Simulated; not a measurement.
Reactions of `O[BH][SnH2][OH]`.

Isolated molecules relaxed with PBE0-D4/def2-TZVP; ΔE leaves out vibrations. CCSD(T)/CBS is the MP2 limit (def2-TZVPP, def2-QZVPP) plus CCSD(T) − MP2 in def2-TZVPP, frozen cores. This one scheme is used for every species. DFT in def2-TZVPP. Elements past krypton have def2 core potentials. For Ga, In, Sn outer-core shells are correlated without core-valence functions, which leaves a few kJ/mol of doubt a bond. Scalar relativity is left out up to krypton. One conformer a species, not always the lowest. Close contacts that the SMILES don't draw, and that count in the energies: Ga···O 2.21 Å in `OB[NH][GaH2]`.

```json
{"reaction": "`O[BH][SnH2][OH]` + `[NH2][GaH2]` → `OB[NH][GaH2]` + `[OH][SnH3]`", "CCSD(T)/CBS(def2) (kJ/mol)": "-108"}
{"reaction": "`O[BH][SnH2][OH]` + `[NH2][InH][Cl]` → `[NH2][InH][SnH2][OH]` + `OBCl`", "CCSD(T)/CBS(def2) (kJ/mol)": "-60"}
{"reaction": "`O[BH][SnH2][OH]` + `CO[SiH2]SC` → `C[O][SnH2][OH]` + `CS[SiH2]BO`", "CCSD(T)/CBS(def2) (kJ/mol)": "?"}
{"reaction": "`O[BH][SnH2][OH]` + `BO` → `B[O][SnH2][BH]O` + H₂O", "CCSD(T)/CBS(def2) (kJ/mol)": "-22"}
{"reaction": "`O[BH][SnH2][OH]` + H–F → `O[BH][SnH2][F]` + H₂O", "CCSD(T)/CBS(def2) (kJ/mol)": "-56"}
{"reaction": "`O[BH][SnH2][OH]` + CH₃NH₂ → `CNBO` + `[OH][SnH3]`", "CCSD(T)/CBS(def2) (kJ/mol)": "-131"}
{"reaction": "`O[BH][SnH2][OH]` + `NCS` → `NCBO` + `[OH][SnH2][SH]`", "CCSD(T)/CBS(def2) (kJ/mol)": "?"}
```

(1) Fill in the missing values. (An estimate is asked.)

Largest T1 diagnostic: 0.016, for `B[O][SnH2][BH]O`.

## Answers

(1) Computed: `O[BH][SnH2][OH]` + `CO[SiH2]SC` → `C[O][SnH2][OH]` + `CS[SiH2]BO`: +92.8 kJ/mol; `O[BH][SnH2][OH]` + `NCS` → `NCBO` + `[OH][SnH2][SH]`: -147.4 kJ/mol.

Wall times of runs on species here (2 to 13 atoms): PBE0-D4/def2-TZVPP single point (20 runs), 0.15 to 12 s each on 2 to 4 threads, plus one NVIDIA H100 GPU for one of the runs; PBE0-D4/def2-TZVP vibrational analysis (17 runs), 0.8 s to 3.1 min each on 2 to 4 threads, plus one NVIDIA H100 GPU for one of the runs. They ran on various AMD EPYC, Arm Neoverse and Intel Xeon processors (where recorded). Some hosts and some GPUs were shared with other jobs. The program was a development build.
